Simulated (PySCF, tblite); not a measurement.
Species: C5H8BCl.
Atom-mapped SMILES: `[Cl:1][BH:2][C@@H:3]1[C@H:4]2[CH2:5][CH2:6][C@@H:7]12` (hydrogens: H8 on B2; H9 on C3; H10 on C4; H11, H12 on C5; H13, H14 on C6; H15 on C7)

Jobs on this species (15 atoms, 60 electrons) with PySCF (density fitting) and tblite. Hardware of each: an Intel Xeon at 2.50 GHz with one thread, shared host. Other jobs ran on the host; a repeat could differ by tens of per cent or more.

```
level and settings                                                               work  basis functions  SCF cycles  wall time
     PBE0/pcSseg-1    shieldings, ring-centre shieldings, charges and field gradients              166           ?          ?
          GFN2-xTB                                      Hessian by finite differences                –           –          –
          GFN2-xTB                                                  L-BFGS relaxation                –           –          –
    PBE0/def2-SVPD  8 singlets by full TDDFT, 3 Tamm–Dancoff triplets, polarisability              211          12       74 s
```

Task: Fill in the missing figures.

Result: 
- PBE0/pcSseg-1; shieldings, ring-centre shieldings, charges and field gradients: 55 s, 12 SCF cycles
